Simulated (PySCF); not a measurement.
Several molecules and their computed UV-vis stick spectra, shuffled. Method used: TDDFT B3LYP/def2-SVPD, vertical, gas phase, core orbitals frozen in the response in PySCF. Geometries: GFN2-xTB; one conformer of each isolated species. Triplets are in the Tamm–Dancoff approximation.

A. `C[Si@H](C#CC#N)[SiH2][SiH3]`
B. `C[C@@H]1CS(=O)(=O)[C@H]1F`
C. `CO[C@@H]1[C@@H](F)C[S@@]1=O`
D. `CCC1=C(Cl)P=CO1`
E. `CN(N(C)C)C`

Lowest singlet levels (six at most, fewer where fewer were computed) with oscillator strengths:

1. 175 nm (f 0.009); 166 nm (f 0.030); 162 nm (f 0.023); 160 nm (f 0.005); 156 nm (f 0.012); 155 nm (f 0.010); T1 6.60 eV
2. 254 nm (f 0.050); 222 nm (f 0.034); 211 nm (f 0.009); 210 nm (f 0.007); 207 nm (f 0.011); 201 nm (f 0.173); T1 3.26 eV
3. 228 nm (f 0.003); 216 nm (f 0.008); 200 nm (f 0.015); 194 nm (f 0.000); 193 nm (f 0.011); 191 nm (f 0.028); T1 5.35 eV
4. 245 nm (f 0.015); 233 nm (f 0.033); 211 nm (f 0.035); 207 nm (f 0.007); 201 nm (f 0.016); 190 nm (f 0.023); T1 4.36 eV
5. 259 nm (f 0.002); 250 nm (f 0.012); 250 nm (f 0.006); 211 nm (f 0.105); 206 nm (f 0.049); 198 nm (f 0.060); T1 3.96 eV

Problem. Which spectrum belongs to which structure?

Solution. 1 = B, 2 = D, 3 = E, 4 = C, 5 = A.
- A: S1 at 4.79 eV, HOMO→LUMO+1 (38%), HOMO→LUMO (30%), HOMO-1→LUMO (20%); Löwdin shares by element: HOMO carbon 35% or more, silicon 29% or more (atoms not listed hold the other 36%); LUMO carbon 56% or more, nitrogen 18% (atoms not listed hold the other 26%); HOMO -8.00 and LUMO -1.96 eV.
- B: S1 at 7.08 eV, HOMO→LUMO (93%); Löwdin shares by element: HOMO oxygen 42%, carbon 16% or more, sulfur 13% (atoms not listed hold the other 30%); LUMO carbon 25% or more, sulfur 15%, hydrogen 10% or more (atoms not listed hold the other 50%); HOMO -8.29 and LUMO -0.07 eV.
- C: S1 at 5.06 eV, HOMO→LUMO (89%); Löwdin shares by element: HOMO oxygen 48%, sulfur 28%, carbon 10% or more; LUMO sulfur 42%, carbon 22% or more, oxygen 10% or more (atoms not listed hold the other 26%); HOMO -6.65 and LUMO -0.48 eV.
- D: S1 at 4.88 eV, HOMO→LUMO (76%), HOMO-1→LUMO (20%); Löwdin shares by element: HOMO carbon 61% or more, phosphorus 12% (atoms not listed hold the other 26%); LUMO carbon 38% or more, phosphorus 37%, oxygen 15%; HOMO -6.65 and LUMO -1.28 eV.
- E: S1 at 5.45 eV, HOMO→LUMO (99%); Löwdin shares by element: HOMO nitrogen 64%, carbon 13% or more (atoms not listed hold the other 23%); LUMO carbon 45% (atoms not listed hold the other 55%); HOMO -5.90 and LUMO 0.42 eV; point group C2, 1 of its 6 listed states under f = 0.0005.
A and D have S1 within 0.10 eV of each other; their strongest listed levels stand at 5.87 eV (f 0.105) and 6.18 eV (f 0.173).

Run times: 5 timed runs behind this (TDDFT B3LYP/def2-SVPD; inputs of 14 to 18 atoms) took 46 to 82 s of wall time each (median 63 s), on one thread of Arm Neoverse V1 (where recorded). Some hosts were shared with other jobs.
